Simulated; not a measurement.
Results of a calculation; reference values are marked as such.
All-electron atom: No XII in [Hg] 5f6 6p5 (not the ground configuration).

Code: a radial shooting solver on a logarithmic mesh with Libxc functionals. Model: scalar-relativistic Kohn-Sham, PBE, spin-polarised, spherical densities, finite nucleus; open shells are filled with parallel spins first (spin-orbit coupling, left out, can overturn this in heavy ions); Fermi nuclear charge, rms radius 5.9 fm (estimated from 0.836 A^(1/3) + 0.57 fm).

Energy parts (eV):
total: -993394.54
kinetic: 1227908.95
electron-nucleus: -2550881.25
Hartree: 344894.13
exchange-correlation: -15316.37

Orbitals (lengths in bohr, moments of r in powers of bohr; <r^-3> diverges for s and p1/2; r(max) is where P^2 peaks):
orbital  occ.  eigenvalue (eV)       <r^4>  <r^-3>    r(max)      <r^2>
1s up       1        -150150.6   1.106e-07       -  0.006633  0.0001927
1s down     1        -150150.6   1.106e-07       -  0.006633  0.0001927
2s up       1        -29427.77  0.00001432       -   0.04084   0.002838
2s down     1        -29427.68  0.00001432       -   0.04084   0.002838
2p up       3        -23471.26  0.00001473   74710   0.03613   0.002707
2p down     3        -23471.14  0.00001473   74710   0.03613   0.002707
3s up       1        -7825.785   0.0005038       -    0.1166    0.01824
3s down     1        -7824.419   0.0005037       -    0.1166    0.01824
3p up       3        -6209.851   0.0006587   18890    0.1221    0.02052
3p down     3        -6208.380   0.0006585   18890    0.1221    0.02051
3d up       5        -5026.063   0.0005177    1885    0.1004    0.01727
3d down     5        -5024.882   0.0005175    1885    0.1004    0.01727
4s up       1        -2262.425    0.009660       -    0.2584    0.08234
4s down     1        -2261.535    0.009660       -    0.2584    0.08235
4p up       3        -1736.459     0.01427    5250    0.2814    0.09927
4p down     3        -1735.708     0.01426    5248    0.2814    0.09925
4d up       5        -1285.224     0.01744   487.3    0.2838     0.1071
4d down     5        -1284.370     0.01740   487.2    0.2838     0.1071
4f up       7        -835.6269     0.01720   113.2    0.2417     0.1001
4f down     7        -834.2957     0.01713   113.1    0.2418     0.1000
5s up       1        -685.1188      0.1501       -    0.5228     0.3292
5s down     1        -681.0737      0.1489       -    0.5220     0.3277
5p up       3        -513.5792      0.2502    1410    0.5861     0.4223
5p down     3        -508.6188      0.2482    1422    0.5849     0.4204
5d up       5        -354.1539      0.4295   114.9    0.6473     0.5439
5d down     5        -348.6391      0.4280   115.8    0.6456     0.5422
5f up       6        -202.5427       1.030   19.09    0.7375     0.8085
5f down     0        -196.8856       1.056   19.10    0.7355     0.8151
6s up       1        -246.8871       2.239       -     1.034      1.283
6s down     1        -241.9761       2.296       -     1.037      1.298
6p up       3        -194.3104       4.058   356.1     1.195      1.725
6p down     2        -190.3582       4.212   345.4     1.202      1.756

The highest occupied level is 6p down at -190.36 eV. The configuration is held as typed, so some empty levels lie below it. Spin moment in Bohr magnetons: 7. The electron density at the nucleus is 1.637e+07 e/bohr^3 (large components only). The spin density at the nucleus is -68.0 e/bohr^3 (1s -5.7, 2s -5.8, 3s -53.2, 4s 51.8, 5s -158.7, 6s 103.6). The density falls to 0.001 e/bohr^3 at r = 2.52 bohr. Summed over all electrons, <r^2> = 28.32 bohr^2, which gives a Langevin (diamagnetic) susceptibility term of -22.4 x 10^-6 cm^3/mol.

The run behind this took 0.63 s (wall time) on one thread (processor not recorded).
